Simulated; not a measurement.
Bh II, 106 electrons, occupied as [Hg] 5f14 6p5 6d4 7s2 7p1 (not the ground configuration). Calculated with a radial shooting solver on a logarithmic mesh with Libxc functionals: scalar-relativistic Kohn-Sham, SOGGA, spin-polarised, spherical densities, point nucleus; open shells are filled with parallel spins first (spin-orbit coupling, left out, can overturn this in heavy ions).

Unscreened Slater integrals over Kohn-Sham orbitals (hartree). They are taken over the spin-up orbitals.

| integral | value |
|---|---|
| F0(7p,7p) | 0.25446 |
| F2(7p,7p) | 0.13943 |
| F0(7p,6d) | 0.30577 |
| F2(7p,6d) | 0.11390 |
| G1(7p,6d) | 0.060146 |
| G3(7p,6d) | 0.046987 |
| F0(7p,7s) | 0.28921 |
| G1(7p,7s) | 0.14999 |
| F0(7p,5f) | 0.33083 |
| F2(7p,5f) | 0.048808 |
| G2(7p,5f) | 0.011758 |
| G4(7p,5f) | 0.010622 |
| F0(6d,6d) | 0.47241 |
| F2(6d,6d) | 0.25188 |
| F4(6d,6d) | 0.16843 |
| F0(6d,7s) | 0.39535 |
| G2(6d,7s) | 0.14403 |
| F0(6d,5f) | 0.59012 |
| F2(6d,5f) | 0.17700 |
| F4(6d,5f) | 0.088922 |
| G1(6d,5f) | 0.069150 |
| G3(6d,5f) | 0.059044 |
| G5(6d,5f) | 0.046701 |
| F0(7s,7s) | 0.35502 |
| F0(7s,5f) | 0.45072 |
| G3(7s,5f) | 0.022207 |
| F0(5f,5f) | 1.0915 |
| F2(5f,5f) | 0.55163 |
| F4(5f,5f) | 0.36517 |
| F6(5f,5f) | 0.27023 |

Derived for the open shells (J is the average intra-shell exchange parameter used in DFT+U). 6d: Racah B = F2/49 - 5 F4/441 = 0.003231 hartree, C = 35 F4/441 = 0.01337 hartree, C/B = 4.14, F4/F2 = 0.669, J = (F2 + F4)/14 = 0.03002 hartree. 7p: J = F2/5 = 0.02789 hartree.

The run behind this took 0.33 s (wall time) on one thread (processor not recorded).
